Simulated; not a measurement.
Ideal-gas functions of CH3BO2Zn (`O[B]1O[CH2][Zn]1`) at 400 K and 1 bar, from a frequency run at PBE0-D4/def2-TZVP.

Molar mass 123.24 g/mol, point group Cs (symmetry number 1), electronic degeneracy 1, moments of inertia 82.783, 192.482, 272.016 u Å². Harmonic wavenumbers (cm⁻¹, unscaled): 161, 236, 340, 405, 448, 502, 573, 607, 870, 954, 1055, 1198, 1209, 1445, 1487, 3087, 3162, 3926.

Use S(trans) = R[1.5 ln M + 2.5 ln T − 1.1517]; rotational temperatures θ = 24.2544 K / I; S(rot) = R[ln(√π/σ · √(T³/θAθBθC)) + 1.5]; for each mode x = 1.438777 ν̃/T, S = R[x/(eˣ − 1) − ln(1 − e⁻ˣ)] and H = RT x/(eˣ − 1); 1 cm⁻¹ = 0.0119627 kJ/mol; R = 8.31446 J/(mol·K).

Task: By hand: the entropy, in J/(mol·K).

Result: Translation 175.0. Rotation: θ = 0.293, 0.126, 0.0892 K, giving 115.7. Vibration, mode by mode: 12.97, 9.92, 7.14, 5.88, 5.19, 4.45, 3.63, 3.30, 1.56, 1.23, 0.91, 0.60, 0.58, 0.29, 0.25, 0.00, 0.00, 0.00, in all 57.9. Electronic 0.0. Sum 348.6 J/(mol·K).

Task: By hand: H − E and G − E in kJ/mol, counted from the electronic energy.

Result: Zero-point energy ½ × 21665 × 0.0119627 = 129.6; thermal vibration 13.9; translation, rotation and pV give 4 RT = 13.3. H − E = 156.8 kJ/mol, and G − E = 156.8 − 400 × 348.6/1000 = 17.4 kJ/mol.

Vibration gives 17 % of the entropy. The sum counts one conformer and one mirror image; others add a mixing term.

Wall times of runs on this molecule (8 atoms): PBE0-D4/def2-TZVP relaxation, 18 s; PBE0-D4/def2-TZVP vibrational analysis, 80 s. They ran on 4 threads of Intel Xeon Platinum 8488C. The hosts were shared, so the times are rough. The program was a development build.
